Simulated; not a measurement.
Consider the formal exchange of groups at the In–O bond: `C[O][In]([SH])[SH]` + CH₄ → `[CH3][In]([SH])[SH]` + CH₃OH.

Calculated with an electronic-structure code (gas phase, PBE0-D4/def2-TZVP geometries, no zero-point term in ΔE). CCSD(T)/CBS is the MP2 limit (def2-TZVPP, def2-QZVPP) plus CCSD(T) − MP2 in def2-TZVPP, frozen cores. This one scheme is used for every species. Functionals use def2-TZVPP. HSE06 is defined as in plane-wave codes. Elements past krypton have def2 core potentials. For In outer-core shells are correlated without core-valence functions, which leaves a few kJ/mol of doubt a bond. One conformer a species, not always the lowest.

(1) Is it downhill or uphill in electronic energy at CCSD(T)/CBS, and by how much? (Best estimate.)

(2) What do these levels give: HSE06-D4, ωB97X-V, ωB97M-V, revPBE, RPA@PBE/def2-TZVPP, MP2/def2-SVP? (Estimate.)

Largest T1 diagnostic among the species: 0.015.

Results:

(1) The calculation gave: Uphill: ΔE = +9.7 kcal/mol.

(2) The calculation gave: HSE06-D4 7.9, ωB97X-V 9.6, ωB97M-V 8.7, revPBE 8.8, RPA@PBE/def2-TZVPP 9.1, MP2/def2-SVP 12.6 kcal/mol.

From PBE to PBE0 (25 % exact exchange), in def2-TZVPP and without D4, ΔE moves by −1.4 kcal/mol. Leaving LDA and LC-ωPBE aside and taking each functional with its dispersion term where it has one, the values, not all of them listed here, spread over 4.1 kcal/mol, from HSE06-D4 to B97M-V. LDA lies −0.8 kcal/mol from PBE without D4. At CCSD(T), def2-SVP lies +2.4 kcal/mol from the extrapolated value and def2-TZVPP −0.8 kcal/mol.

Wall-clock times of runs on species here (5 to 10 atoms): CCSD(T)/def2-SVP single point (4 runs), 0.2 to 11 s each on 2 to 4 threads; wB97X-V/def2-TZVPP single point (4 runs), 0.75 to 12 s each on 2 to 4 threads; MP2/def2-QZVPP single point (2 runs), 20 to 30 s each on 4 threads; PBE0-D4/def2-TZVP vibrational analysis (4 runs), 1.7 s to 3.9 min each on 2 to 4 threads. They ran on Arm Neoverse V1 or Intel Xeon Platinum 8375C (where recorded). Some hosts were shared, and the program was a development build.
